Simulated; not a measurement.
Species: the mendelevium ion Md+. Configuration: [Xe] 4f14 5d10 5f13 6s1.5 6p6 7s1.5 (fractional occupations, a model configuration). Method: scalar-relativistic Kohn-Sham, PBE, spin-unpolarised, spherical densities, finite nucleus; Fermi nuclear charge, rms radius 5.89 fm (estimated from 0.836 A^(1/3) + 0.57 fm); computed with a radial shooting solver on a logarithmic mesh with Libxc functionals.

Local quantities along the radius. ELF = 1/(1 + alpha^2) is the electron localisation function; alpha = (tau - tau_W)/tau_unif compares the Pauli kinetic energy density with that of the uniform gas. tau is taken from the large components.

```
   r/bohr * ELF (the largest magnitude, 1, reaches the edge; | marks zero)
0.0004963 |                                                      *
 0.000689 |                                                      *
0.0009565 |                                                      *
 0.001328 |                                                      *
 0.001843 |                                                      *
 0.002559 |                                                      *
 0.003552 |                                                      *
 0.004931 |                                                     *
 0.006845 |                                                   *
 0.009502 |                                         *
  0.01319 |                       *
  0.01831 |                  *
  0.02542 |                                *
  0.03529 |                                        *
  0.04898 |                              *
    0.068 |                  *
  0.09439 |                                  *
    0.131 |                                 *
   0.1819 |                 *
   0.2525 |                                     *
   0.3505 |                             *
   0.4866 |                  *
   0.6755 |                                  *
   0.9377 |                         *
    1.302 |                         *
    1.807 |                      *
    2.509 |        *
    3.482 |            *
    4.834 |                                       *
    6.711 |                                                *
    9.316 |                                     *
```

On this mesh the ELF has minima near r = 0.015, 0.068, 0.18, 0.41, 1.1, 2.9 bohr, which separate the shells, and maxima near 0.035 (0.75), 0.11 (0.70), 0.30 (0.70), 0.68 (0.64), 1.5 (0.48), 6.7 (0.88).

Run time: the calculation behind this took 0.19 s (wall time) on one thread (processor not recorded).
